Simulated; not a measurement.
A set of 12 reactions (substitution), with CCSD(T)/CBS values in kJ/mol:

```csv
reaction,ΔE
`CN1CN=C1O` + `[OH][Au]` → `C[O][Au]` + `OC1=NCN1`,39.5
`C[SiH](Cl)[SnH3]` + `CO[SiH](O)Cl` → `CO[SiH](Cl)OC` + `Cl[SiH2][SnH3]`,110.3
`C[CH](C)[Cd][NH2]` + `OC(=S)[TeH]` → `COC(=S)[TeH]` + `C[CH2][Cd][NH2]`,30.6
`N=C(N)O[SiH3]` + `[SiH3][SeH]` → `N=C(N)[Se][SiH3]` + `O[SiH3]`,-1.0
`C[SiH](F)P` + `NCS[SiH3]` → `CNCS[SiH3]` + `F[SiH2]P`,67.6
`CCCCS` + H–F → `CCCF` + CH₃SH,48.2
`C[CH](C)[Cd][NH2]` + `[SiH]S` → `CS[SiH]` + `C[CH2][Cd][NH2]`,-0.9
`C[NH][InH2]` + `[SeH][SnH3]` → `C[Se][SnH3]` + `[NH2][InH2]`,-33.5
`C=C(N)CN` + `BO` → `BOC(=C)N` + CH₃NH₂,54.3
`NC[SiH](Cl)Cl` + `O[SiH3]` → `NCO[SiH3]` + `Cl[SiH2]Cl`,55.9
`C[O][Ge]([CH3])([NH2])[Cl]` + `B1N[SiH2]1` → `CN1B[SiH2]1` + `C[O][GeH]([NH2])[Cl]`,73.6
`C/[C]([GeH3])=C\F` + H–F → `C/C(F)=C\F` + GeH₄,82.9
```

Gas-phase electronic energies from the program, PBE0-D4/def2-TZVP geometries. CBS: MP2 limit from def2 TZ/QZ plus the TZ coupled-cluster correction, frozen cores. This one scheme is used for every species. Double bonds are as drawn, so ΔE can hold a change between cis and trans. Functionals use def2-TZVPP. B3LYP here is the variant with VWN-RPA as its local correlation; programs differ in this. def2 core potentials past Kr. For Au, Cd, Ge, In, Se, Sn, Te outer-core shells are correlated without core-valence functions, which leaves a few kJ/mol of doubt a bond. Scalar relativity is left out up to krypton. Each species was taken in one conformer, which may not be the lowest.

Problem. Give the mean, mean absolute and largest difference (level minus CCSD(T)/CBS, kJ/mol) for: PBE-D4, B3LYP-D4, ωB97X-V, ωB97M-V, B2PLYP, r2SCAN, PBE0, B3LYP, HF/def2-TZVPP, MP2/def2-TZVPP, CCSD(T)/def2-TZVPP, HF/def2-QZVPP, HF/CBS(def2), CCSD/CBS(def2). (Best estimate.)

Solution. The calculation gave: 
```
             level   mean  mean absolute  largest
            PBE-D4   -6.5            7.0    -21.7
          B3LYP-D4   -7.3            8.3    -22.8
           ωB97X-V   -5.0            7.6    -24.0
           ωB97M-V   -2.7            4.7    -20.4
            B2PLYP   -6.0            6.9    -18.4
            r2SCAN   -6.1            7.4    -25.4
              PBE0   -5.2            7.2    -23.3
             B3LYP  -10.1           12.3    -33.3
     HF/def2-TZVPP   -9.5           16.1    -34.5
    MP2/def2-TZVPP    2.5            4.5     10.5
CCSD(T)/def2-TZVPP   -1.5            3.0     -5.5
     HF/def2-QZVPP   -9.7           16.4    -35.2
      HF/CBS(def2)   -9.7           16.4    -35.3
    CCSD/CBS(def2)   -0.1            1.7      5.8
```

The largest T1 diagnostic in the set is 0.033, for `C[O][Au]` (customary mark 0.02).

CCSD(T)/CBS is a level of theory with its own doubt, and the functionals carry their triple-zeta basis error, so these figures describe this set and don't rank the functionals.

Wall times of runs on species here (2 to 15 atoms): PBE-D4/def2-TZVPP single point (44 runs), 0.2 to 23 s each on 2 to 4 threads, plus one NVIDIA H100 GPU for 2 of the runs; B3LYP-D4/def2-TZVPP single point (44 runs), 0.25 to 23 s each on 2 to 4 threads, plus one NVIDIA H100 GPU for 2 of the runs; wB97X-V/def2-TZVPP single point (44 runs), 0.4 to 29 s each on 2 to 4 threads, plus one NVIDIA H100 GPU for 2 of the runs; CCSD(T)/def2-QZVPP single point (7 runs), 0.75 to 37 s each on 2 to 4 threads, plus one NVIDIA H100 GPU for 2 of the runs; PBE0-D4/def2-TZVP relaxation (44 runs), 0.76 s to 3.5 min each on 2 to 4 threads, plus one NVIDIA H100 GPU for 5 of the runs; PBE0-D4/def2-TZVP vibrational analysis (33 runs), 1.2 s to 4.7 min each on 2 to 4 threads. They ran on various AMD EPYC, Arm Neoverse and Intel Xeon processors (where recorded). Some hosts and some GPUs were shared, so the times are rough. The program was a development build.
